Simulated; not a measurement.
Consider the redistribution: `O[SiH2][SiH](O)[SiH3]` + `CN(C)[SiH2]O` → `CN([SiH2]O)[SiH2]O` + `C[SiH](O)[SiH3]`.

Gas-phase electronic energies from the program, PBE0-D4/def2-TZVP geometries. CBS: MP2 limit from def2 TZ/QZ plus the TZ coupled-cluster correction, frozen cores. Each species was taken in one conformer, which may not be the lowest.

```
                species  CCSD/def2-TZVPP energy (Eh)
`O[SiH2][SiH](O)[SiH3]`                  -1022.28304
         `CN(C)[SiH2]O`                   -500.36331
   `CN([SiH2]O)[SiH2]O`                   -826.59731
      `C[SiH](O)[SiH3]`                   -696.10730
```

(1) Work out ΔE.

Largest T1 diagnostic among the species: 0.013.

Results:

(1) ΔE = (-826.59731) + (-696.10730) − (-1022.28304) − (-500.36331) = -0.05826 Eh = -153.0 kJ/mol. CCSD(T)/CBS gives -153.0 kJ/mol.

The D4 term adds −4.6 kJ/mol with B3LYP and −2.3 kJ/mol with PBE0; it sums over pairs of atoms, weighted by their polarisabilities, and B3LYP, whose exchange is more repulsive, gets the larger term. From PBE to PBE0 (25 % exact exchange), in def2-TZVPP and without D4, ΔE moves by −9.5 kJ/mol.

B3LYP here is the variant with VWN-RPA as its local correlation; programs differ in this.

Wall times of runs on species here: PBE0-D4/def2-TZVP vibrational analysis (2 runs), 2.4 to 4 min each. They ran on 4 threads of AMD EPYC 7R13 (where recorded). Some shared hosts; development build.
